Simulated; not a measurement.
Gas-phase electronic energies from the program, PBE0-D4/def2-TZVP geometries. CCSD(T)/CBS adds triple-zeta CCSD(T) − MP2 to the extrapolated MP2 energy (def2 sets, frozen cores). Functionals use def2-TZVPP. One conformer a species, not always the lowest.

`BCO[SiH3]` → `CB(O)[SiH3]`  (isomerisation)

CCSD(T)/CBS gives -142.7 kJ/mol.

(1) Another level gave -157.1 kJ/mol. Which?
A. revPBE-D4/def2-TZVPP
B. BHLYP/def2-TZVPP
C. r2SCANh-D4/def2-TZVPP
D. BLYP/def2-TZVPP

Largest T1 diagnostic among the species: 0.013.

## Answers

(1) A. revPBE-D4 -157.1, r2SCANh-D4 -148.9, BHLYP -128.7, BLYP -141.7 kJ/mol.

In def2-TZVPP, CCSD(T) changes the Hartree–Fock value by −34.1 kJ/mol (the triples alone add −4.6 kJ/mol) and MP2 changes it by −32.1 kJ/mol. From r2SCAN to r2SCAN0 (25 % exact exchange), in def2-TZVPP and without D4, ΔE moves by +3.0 kJ/mol.

CCSD(T)/CBS has its own doubt, a few kJ/mol and more with outer-core shells, so smaller differences from it don't rank the levels.

Wall-clock times of runs on species here: CCSD(T)/def2-TZVPP single point (2 runs), 3.7 to 4.9 min each. They ran on 2 threads of Intel Xeon Platinum 8259CL or Intel Xeon Platinum 8488C. Shared hosts; development build.
